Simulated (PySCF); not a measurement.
# Computed data sheet: `[NH]=[Mo](=[NH])([OH])[OH]` (Mo(NH)2(OH)2)

Species: Mo(NH)2(OH)2 (singlet state).
Bonds: Mo1–N2, Mo1–N4, Mo1–O6, Mo1–O8. Hydrogens: H3 on N2; H5 on N4; H7 on O6; H9 on O8.

From PBE0-D3(BJ)/def2-SVP geometry optimisation, gas phase, def2 core potentials past Kr (PySCF):

- Point group: C2
- Rotational constants A, B, C: 3.697, 3.309, 3.173 GHz

**CAM-B3LYP/def2-SVPD ground state, ΔSCF and vertical TDDFT (core frozen in the response) (PySCF)**

* Dipole moment: 1.58 D
* HOMO energy: -9.16 eV
* LUMO energy: -0.34 eV
* HOMO–LUMO gap: 8.82 eV
* Lowest singlet excitation: 4.52 eV (274 nm, f = 0.001)
* Strongest line among the 10 lowest singlet transitions: S8 at 6.06 eV (204 nm, f = 0.021)
* Lowest triplet excitation (Tamm–Dancoff): 4.06 eV
* Static isotropic polarisability: 65.1 au

From KT2/pcSseg-1 (def2-TZVP on Mo) ground state and GIAO shieldings (PySCF):

* 1H chemical shifts (computed TMS as zero) by class: 8.62 (H3/H5), 6.69 (H7/H9) ppm

Monoisotopic mass (most abundant isotopes): 161.9327 u.

The principal polarisabilities are 58.4, 63.9 and 73.1 au; their mean is the isotropic value. With B = h/(8π²I), that is 505.379 GHz u Å² over I, the principal moments of inertia are 136.7, 152.7 and 159.3 u Å² (most abundant isotopes). The vertical singlet–triplet gap S1 − T1 is 0.46 eV (TDDFT singlet less Tamm–Dancoff triplet; S1: HOMO→LUMO, weight 0.66; T1: HOMO→LUMO+1, weight 0.32, beside HOMO→LUMO, weight 0.27). The largest Löwdin shares of the LUMO are 0.58 on Mo1, 0.10 on N2 and 0.10 on N4.

Atoms past krypton carry effective core potentials; spin–orbit coupling is left out. Atoms bound to Mo lack the heavy atom's spin–orbit term in their shielding, so their NMR values are less reliable.

For the NMR shielding job (KT2/pcSseg-1 (def2-TZVP on Mo)), the run took 16 s of wall time on one thread, Arm Neoverse V1, no GPU, shared host.
